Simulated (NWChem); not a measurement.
System: C$_{4}$H$_{4}$BN; SMILES N1=CB(C#C)C1

Excerpt of the output:

```
             Northwest Computational Chemistry Package (NWChem) 7.3.0
             --------------------------------------------------------

 C1  symmetry detected

                             Geometry "geometry" -> ""
                             -------------------------

 Output coordinates in angstroms (scale by  1.889725989 to convert to a.u.)

  No.       Tag          Charge          X              Y              Z
 ---- ---------------- ---------- -------------- -------------- --------------
    1 C                    6.0000     0.02734738    -2.70667391     0.16540747
    2 C                    6.0000     0.01628042    -1.50711288    -0.04843135
    3 B                    5.0000    -0.00672673    -0.02382035    -0.36934524
    4 C                    6.0000     1.05537364     1.06894331    -0.20184994
    5 N                    7.0000     0.15294776     1.73264332     0.46025009
    6 C                    6.0000    -1.07964515     1.11131086    -0.11726023
    7 H                    1.0000     0.03656194    -3.76535751     0.35621183
    8 H                    1.0000     2.12779045     1.28555891    -0.13492816
    9 H                    1.0000    -1.41532224     1.69310414    -0.98411193
   10 H                    1.0000    -1.90216858     0.97848870     0.60060817

 Effective nuclear repulsion energy (a.u.)     170.7142626752

  pbe96 is a nonlocal functional; adding pw91lda local functional.

                                 NWChem DFT Module
                                 -----------------

 Summary of "ao basis" -> "ao basis" (spherical)
 ------------------------------------------------------------------------------
       Tag                 Description            Shells   Functions and Types
 ---------------- ------------------------------  ------  ---------------------
 C                          pcseg-2                 10       30   4s3p2d1f
 B                          pcseg-2                 10       30   4s3p2d1f
 N                          pcseg-2                 10       30   4s3p2d1f
 H                          pcseg-2                  6       14   3s2p1d

            General Information
            -------------------
          SCF calculation type: DFT
          Wavefunction type:  closed shell.
          No. of atoms     :    10
          No. of electrons :    40
           Alpha electrons :    20
            Beta electrons :    20
          Charge           :     0
          Spin multiplicity:     1
          Use of symmetry is: off; symmetry adaption is: off
          Maximum number of iterations: 150
          AO basis - number of functions:   236
                     number of shells:    84
          Convergence on energy requested:  1.00D-06
          Convergence on density requested:  1.00D-05
          Convergence on gradient requested:  5.00D-04

              XC Information
              --------------
          PerdewBurkeErnzerhof Exchange Functional  1.000
            Perdew 1991 LDA Correlation Functional  1.000 local
           PerdewBurkeErnz. Correlation Functional  1.000 non-local

             Grid Information
             ----------------
          Grid used for XC integration:  medium
          Radial quadrature: Mura-Knowles
          Angular quadrature: Lebedev.
          Tag              B.-S. Rad. Rad. Pts. Rad. Cut. Ang. Pts.
          ---              ---------- --------- --------- ---------
          C                   0.70       49          14.0       434
          B                   0.85       49          12.0       434
          N                   0.65       49          14.0       434
          H                   0.35       45          14.0       434
          Grid pruning is: on
          Number of quadrature shells:   474
          Spatial weights used:  Erf1

      Superposition of Atomic Density Guess
      -------------------------------------

 Sum of atomic energies:        -231.51265913

      Non-variational initial energy
      ------------------------------

 Total energy =    -234.906845
 1-e energy   =    -647.848072
 2-e energy   =     242.226965
 HOMO         =      -0.289377
 LUMO         =      -0.079823

------------------------------------------------------------
EAF file 0: "./job.aoints.0" size=1356333056 bytes
------------------------------------------------------------
               write      read    awrite     aread      wait
               -----      ----    ------     -----      ----
     calls:     2587         0         0         0         0
   data(b): 1.36e+09  0.00e+00  0.00e+00  0.00e+00
   time(s): 0.00e+00  0.00e+00  0.00e+00  0.00e+00  0.00e+00
rate(mb/s): 0.00e+00  0.00e+00
------------------------------------------------------------

     ---------------------------------------------
      Total Density - Mulliken Population Analysis
     ---------------------------------------------

    Atom       Charge   Shell Charges
 -----------   ------   -------------------------------------------------------
    1 C    6     6.18   2.00  0.62  0.40  0.46  1.21  1.23  0.23  0.01  0.03  0.01
    2 C    6     6.27   2.00  0.62  0.55 -0.06  1.30  1.51  0.30  0.01  0.03  0.01
    3 B    5     4.35   2.00  0.58  0.22 -0.01  0.83  0.57  0.04  0.02  0.09  0.01
    4 C    6     5.92   2.00  0.60  0.49  0.19  1.17  1.20  0.19  0.01  0.06  0.01
    5 N    7     7.42   2.00  0.64  0.81  0.24  1.46  1.81  0.39  0.01  0.06  0.01
    6 C    6     6.20   2.00  0.58  0.48  0.15  1.27  1.40  0.25  0.01  0.06  0.00
    7 H    1     0.92   0.35  0.41  0.10  0.01  0.04  0.00
    8 H    1     0.92   0.38  0.44  0.05  0.01  0.03  0.00
    9 H    1     0.91   0.39  0.44  0.04  0.01  0.04  0.00
   10 H    1     0.92   0.39  0.44  0.05  0.01  0.03  0.00

   convergence    iter        energy       DeltaE   RMS-Dens  Diis-err
 ---------------- ----- ----------------- --------- --------- ---------
 d= 0,ls=0.0,diis     1   -234.0159715332 -4.05D+02  6.40D-03  7.66D-01
 d= 0,ls=0.0,diis     2   -233.9899645410  2.60D-02  4.17D-03  7.77D-01
 d= 0,ls=0.0,diis     3   -233.9749486599  1.50D-02  2.18D-03  9.60D-01
 d= 0,ls=0.0,diis     4   -234.0857562937 -1.11D-01  6.99D-04  3.10D-02
 d= 0,ls=0.0,diis     5   -234.0890894616 -3.33D-03  2.98D-04  7.03D-03
  Resetting Diis
 d= 0,ls=0.0,diis     6   -234.0896752604 -5.86D-04  1.37D-04  3.80D-03
 d= 0,ls=0.0,diis     7   -234.0901297966 -4.55D-04  1.12D-04  1.12D-04
 d= 0,ls=0.0,diis     8   -234.0900328921  9.69D-05  7.90D-05  8.33D-04
 d= 0,ls=0.0,diis     9   -234.0901424291 -1.10D-04  1.51D-05  3.60D-05
 d= 0,ls=0.0,diis    10   -234.0901468914 -4.46D-06  3.30D-06  9.16D-07
 d= 0,ls=0.0,diis    11   -234.0901469853 -9.39D-08  1.32D-06  2.54D-07

         Total DFT energy =     -234.090146985331
      One electron energy =     -652.544385144606
           Coulomb energy =      281.481301894075
    Exchange-Corr. energy =      -33.741326410025
 Nuclear repulsion energy =      170.714262675225

 Numeric. integr. density =       40.000001659982

                       DFT Final Molecular Orbital Analysis
                       ------------------------------------

 Vector   18  Occ=2.000000D+00  E=-2.748203D-01
              MO Center=  3.3D-02, -1.4D+00,  7.6D-02, r^2= 3.1D+00
   Bfn.  Coefficient  Atom+Function         Bfn.  Coefficient  Atom+Function
  ----- ------------  ---------------      ----- ------------  ---------------
     7      0.279333   1 C  pz               37      0.278989   2 C  pz
    40      0.237557   2 C  pz               10      0.231061   1 C  pz
   127     -0.139899   5 N  pz              130     -0.121479   5 N  pz
    13      0.095556   1 C  pz               36      0.086174   2 C  py
    67      0.084159   3 B  pz               43      0.082451   2 C  pz

 Vector   19  Occ=2.000000D+00  E=-2.523473D-01
              MO Center= -1.7D-02, -1.6D+00,  1.6D-02, r^2= 3.1D+00
   Bfn.  Coefficient  Atom+Function         Bfn.  Coefficient  Atom+Function
  ----- ------------  ---------------      ----- ------------  ---------------
     5      0.310016   1 C  px               35      0.264453   2 C  px
     8      0.261557   1 C  px               38      0.220955   2 C  px
    11      0.125159   1 C  px              156     -0.122072   6 C  py
    65     -0.117961   3 B  px               96      0.106328   4 C  py
   159     -0.104585   6 C  py               99      0.088973   4 C  py

 Vector   20  Occ=2.000000D+00  E=-2.222291D-01
              MO Center=  1.3D-01,  1.2D+00,  1.2D-01, r^2= 2.7D+00
   Bfn.  Coefficient  Atom+Function         Bfn.  Coefficient  Atom+Function
  ----- ------------  ---------------      ----- ------------  ---------------
   126      0.260120   5 N  py              129      0.221890   5 N  py
   127      0.216892   5 N  pz               64      0.187043   3 B  s
   130      0.183908   5 N  pz              156     -0.161536   6 C  py
   132      0.156726   5 N  py              123      0.148461   5 N  s
    97     -0.140319   4 C  pz              159     -0.137062   6 C  py

 Vector   21  Occ=0.000000D+00  E=-1.075833D-01
              MO Center=  1.7D-01,  1.0D-01, -6.2D-02, r^2= 4.3D+00
   Bfn.  Coefficient  Atom+Function         Bfn.  Coefficient  Atom+Function
  ----- ------------  ---------------      ----- ------------  ---------------
     4      0.475466   1 C  s                34     -0.395650   2 C  s
    64     -0.363208   3 B  s                42      0.314423   2 C  py
    70      0.269834   3 B  pz              126      0.270663   5 N  py
    67      0.263180   3 B  pz              132      0.255931   5 N  py
   129      0.251441   5 N  py               13     -0.248858   1 C  pz

 Vector   22  Occ=0.000000D+00  E=-6.686070D-02
              MO Center=  4.0D-01,  2.7D-01, -1.8D-01, r^2= 4.7D+00
   Bfn.  Coefficient  Atom+Function         Bfn.  Coefficient  Atom+Function
  ----- ------------  ---------------      ----- ------------  ---------------
   154      0.402752   6 C  s               103      0.330523   4 C  pz
   100      0.285301   4 C  pz               97      0.270667   4 C  pz
   211     -0.269938   9 H  s                13      0.266130   1 C  pz
    64     -0.249470   3 B  s               102     -0.248004   4 C  py
    70     -0.201507   3 B  pz              127     -0.184684   5 N  pz

 Vector   23  Occ=0.000000D+00  E=-1.873438D-02
              MO Center=  3.4D-02, -1.7D+00,  2.2D-02, r^2= 4.0D+00
   Bfn.  Coefficient  Atom+Function         Bfn.  Coefficient  Atom+Function
  ----- ------------  ---------------      ----- ------------  ---------------
    11      0.643825   1 C  px               41     -0.612453   2 C  px
    94      0.426548   4 C  s               154     -0.347500   6 C  s
    38     -0.306397   2 C  px               35     -0.296753   2 C  px
     5      0.290655   1 C  px                8      0.289151   1 C  px
   197     -0.217742   8 H  s               225      0.175608  10 H  s

------------------------------------------------------------
EAF file 0: "./job.aoints.0" size=2001731584 bytes
------------------------------------------------------------
               write      read    awrite     aread      wait
               -----      ----    ------     -----      ----
     calls:     3818        10         0     38170     38170
   data(b): 2.00e+09  5.24e+06  0.00e+00  2.00e+10
   time(s): 0.00e+00  0.00e+00  0.00e+00  0.00e+00  0.00e+00
rate(mb/s): 0.00e+00  0.00e+00
------------------------------------------------------------

     ---------------------------------------------
      Total Density - Mulliken Population Analysis
     ---------------------------------------------

    Atom       Charge   Shell Charges
 -----------   ------   -------------------------------------------------------
    1 C    6     6.24   2.00  0.56  0.43  0.29  1.36  1.23  0.34  0.01  0.02  0.01
    2 C    6     6.02   2.00  0.56  0.52 -0.03  1.36  1.34  0.24  0.01  0.03  0.01
    3 B    5     4.73   2.00  0.51  0.24  0.07  1.08  0.65  0.06  0.01  0.10  0.01
    4 C    6     5.98   2.00  0.55  0.50  0.16  1.35  1.17  0.17  0.01  0.06  0.01
    5 N    7     7.21   2.00  0.62  0.84  0.27  1.51  1.58  0.32  0.01  0.07  0.00
    6 C    6     6.06   2.00  0.53  0.50  0.10  1.38  1.26  0.23  0.01  0.05  0.00
    7 H    1     0.94   0.42  0.41  0.06  0.01  0.04  0.00
    8 H    1     0.94   0.43  0.43  0.04  0.01  0.03  0.00
    9 H    1     0.93   0.44  0.42  0.03  0.01  0.04  0.00
   10 H    1     0.94   0.44  0.43  0.03  0.01  0.03  0.00

     -------------------------------------------
      Total Density - Lowdin Population Analysis
     -------------------------------------------

    Atom       Charge   Shell Charges
 -----------   ------   -------------------------------------------------------
    1 C    6     5.96   1.96  0.39  0.37  0.18  1.16  1.28  0.49  0.01  0.10  0.02
    2 C    6     6.05   1.97  0.40  0.36  0.17  1.19  1.30  0.50  0.01  0.13  0.02
    3 B    5     5.14   1.97  0.32  0.25  0.13  0.93  0.88  0.23  0.02  0.36  0.03
    4 C    6     5.96   1.97  0.37  0.33  0.17  1.17  1.24  0.40  0.01  0.26  0.03
    5 N    7     6.93   1.99  0.52  0.48  0.24  1.37  1.54  0.60  0.01  0.16  0.03
    6 C    6     6.00   1.97  0.34  0.31  0.16  1.18  1.33  0.45  0.01  0.23  0.02
    7 H    1     0.99   0.36  0.36  0.11  0.01  0.13  0.02
    8 H    1     0.99   0.37  0.37  0.11  0.01  0.11  0.02
    9 H    1     0.98   0.37  0.36  0.10  0.01  0.12  0.02
   10 H    1     0.99   0.37  0.36  0.11  0.01  0.11  0.02

     Multipole analysis of the density
     ---------------------------------

     L   x y z        total         alpha         beta         nuclear
     -   - - -        -----         -----         ----         -------
     0   0 0 0      0.000000    -20.000000    -20.000000     40.000000

     1   1 0 0      0.060777      0.030389      0.030389      0.000000
     1   0 1 0     -0.377541     -0.188770     -0.188770     -0.000000
     1   0 0 1     -0.275125     -0.137563     -0.137563     -0.000000

     2   2 0 0    -24.447587    -55.071118    -55.071118     85.694649
     2   1 1 0      0.000128      1.473915      1.473915     -2.947702
     2   1 0 1     -0.157078     -0.052342     -0.052342     -0.052393
     2   0 2 0    -23.375718   -212.600535   -212.600535    401.825352
     2   0 1 1     -2.698964      0.957161      0.957161     -4.613286
     2   0 0 2    -27.203097    -21.001474    -21.001474     14.799851
```

Level: PBE/pcseg-2. Structure relaxed at the PBE0/def2-SVP level.

Task: Write an input that gives this output.

Result: This is not unique; one that fits is the input that was run:
```
start job
memory heap 200 mb stack 900 mb global 1100 mb
geometry units angstroms noautoz
  C      0.054770    -2.760742     0.198967
  C      0.026499    -1.561016    -0.012349
  B     -0.020866    -0.077502    -0.329547
  C      1.043808     1.020002    -0.219100
  N      0.176026     1.678791     0.492376
  C     -1.083529     1.052362    -0.017492
  H      0.079283    -3.819576     0.387572
  H      2.117278     1.241524    -0.210805
  H     -1.468906     1.633522    -0.863856
  H     -1.864824     0.914949     0.744228
end
basis spherical
  * library pcseg-2
end
dft
  xc xpbe96 cpbe96
  iterations 150
  semidirect filesize 400000000
  mulliken
end
task dft energy
```
